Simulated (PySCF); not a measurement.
Chain-length series, n-germane amino/cyano (end groups after the name). All species are isolated molecules in the gas phase. One relaxed conformer stands for each flexible species; it need not be the lowest. Strings in code marks are SMILES. All members: neutral, multiplicity 1. Level: PBE0-D4/def2-TZVP // PBE0-D3(BJ)/def2-SVP (PySCF), beside PBE-D3(BJ)/def2-TZVP // PBE0-D3(BJ)/def2-SVP (PySCF) at the same geometries.  Orbital energies are measured against the vacuum level.

```csv
species,"LUMO, PBE (eV)","LUMO, PBE0-D4 (eV)"
`N#[C][GeH2][GeH2][GeH2][GeH2][GeH2][NH2]`,-1.93,withheld
`N#[C][GeH2][GeH2][GeH2][GeH2][NH2]`,-1.82,-1.01
`N#[C][GeH2][GeH2][GeH2][NH2]`,-1.64,-0.81
`N#[C][GeH2][NH2]` (C–Ge–N–H torsion 64°),-1.57,-0.66
"`N#[C][GeH2][GeH2][NH2]` (C–Ge–Ge–N torsion 171°, Ge–Ge–N–H torsion -70°)",-1.42,-0.58
```

Q: Fit y = a + b·x, y being the LUMO at the first level, to the 4 complete rows by least squares, with x = the PBE value in eV. Give a, b and the rms residual, and predict the withheld value.

A: Means of the 4 rows: x̄ = -1.6125, ȳ = -0.765 eV. Σ(x − x̄)² = 0.082675 and Σ(x − x̄)(y − ȳ) = 0.09215, so b = 1.115 and a = ȳ − b·x̄ = 1.033 eV. The rms residual is 0.034 eV. At x = -1.93 the line gives -1.12 eV, outside the range of the fitted rows. The run for `N#[C][GeH2][GeH2][GeH2][GeH2][GeH2][NH2]` gave -1.16 eV, so the line is off by 0.04 eV, within twice the rms residual.

Codes: PySCF.
